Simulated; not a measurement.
Consider the redistribution: `[F][AlH][SeH]` + `C#CB(C)CCl` → `Cl[CH2][AlH][SeH]` + `C#CB(C)F`.

Computed with an electronic-structure code on PBE0-D4/def2-TZVP structures; ΔE is electronic, products minus reactants. CCSD(T)/CBS adds triple-zeta CCSD(T) − MP2 to the extrapolated MP2 energy (def2 sets, frozen cores). Functionals use def2-TZVPP. B3LYP here is the variant with VWN-RPA as its local correlation; programs differ in this. For Se outer-core shells are correlated without core-valence functions, which leaves a few kJ/mol of doubt a bond. Scalar relativity is left out up to krypton. Each species was taken in one conformer, which may not be the lowest.

```json
{"level": "PBE-D4", "ΔE (kJ/mol)": "45.6", "difference from CCSD(T)/CBS": "-7.6"}
{"level": "r2SCAN-D4", "ΔE (kJ/mol)": "50.8", "difference from CCSD(T)/CBS": "-2.4"}
{"level": "PBE0-D4", "ΔE (kJ/mol)": "46.2", "difference from CCSD(T)/CBS": "-7.0"}
{"level": "ωB97X-V", "ΔE (kJ/mol)": "48.2", "difference from CCSD(T)/CBS": "-5.0"}
{"level": "ωB97M-V", "ΔE (kJ/mol)": "47.2", "difference from CCSD(T)/CBS": "-6.0"}
{"level": "B2PLYP", "ΔE (kJ/mol)": "51.4", "difference from CCSD(T)/CBS": "-1.8"}
{"level": "PBE", "ΔE (kJ/mol)": "44.1", "difference from CCSD(T)/CBS": "-9.1"}
{"level": "PBE0", "ΔE (kJ/mol)": "45.0", "difference from CCSD(T)/CBS": "-8.2"}
{"level": "B3LYP", "ΔE (kJ/mol)": "47.8", "difference from CCSD(T)/CBS": "-5.4"}
{"level": "MP2/def2-TZVPP", "ΔE (kJ/mol)": "57.8", "difference from CCSD(T)/CBS": "4.6"}
{"level": "SCS-MP2/def2-TZVPP", "ΔE (kJ/mol)": "56.6", "difference from CCSD(T)/CBS": "3.4"}
{"level": "CCSD(T)/def2-TZVPP", "ΔE (kJ/mol)": "52.1", "difference from CCSD(T)/CBS": "-1.1"}
{"level": "SCS-MP2/def2-QZVPP", "ΔE (kJ/mol)": "57.8", "difference from CCSD(T)/CBS": "4.6"}
{"level": "HF/CBS(def2)", "ΔE (kJ/mol)": "50.8", "difference from CCSD(T)/CBS": "-2.4"}
{"level": "MP2/CBS(def2)", "ΔE (kJ/mol)": "58.9", "difference from CCSD(T)/CBS": "5.7"}
{"level": "CCSD/CBS(def2)", "ΔE (kJ/mol)": "53.2", "difference from CCSD(T)/CBS": "0.0"}
{"level": "CCSD(T)/CBS", "ΔE (kJ/mol)": "53.2", "difference from CCSD(T)/CBS": "0"}
```

Largest T1 diagnostic among the species: 0.013.

In def2-TZVPP, CCSD(T) changes the Hartree–Fock value by +3.6 kJ/mol (the triples alone add −0.0 kJ/mol) and MP2 changes it by +9.2 kJ/mol.

CCSD(T)/CBS has its own doubt, a few kJ/mol and more with outer-core shells, so smaller differences from it don't rank the levels.

Wall-clock times of runs on species here (5 to 12 atoms): PBE-D4/def2-TZVPP single point (4 runs), 1.6 to 3.2 s each on 2 to 4 threads; r2SCAN-D4/def2-TZVPP single point (4 runs), 3.2 to 7 s each on 2 to 4 threads; wB97X-V/def2-TZVPP single point (4 runs), 3.8 to 10 s each on 2 to 4 threads; wB97M-V/def2-TZVPP single point (4 runs), 5.5 to 16 s each on 2 to 4 threads; PBE0-D4/def2-TZVP relaxation (4 runs), 12 to 76 s each on 2 to 4 threads; PBE0-D4/def2-TZVP vibrational analysis (2 runs), 35 to 77 s each on 2 threads. They ran on various AMD EPYC and Arm Neoverse processors (where recorded). Some hosts were shared, so the times are rough. The program was a development build.
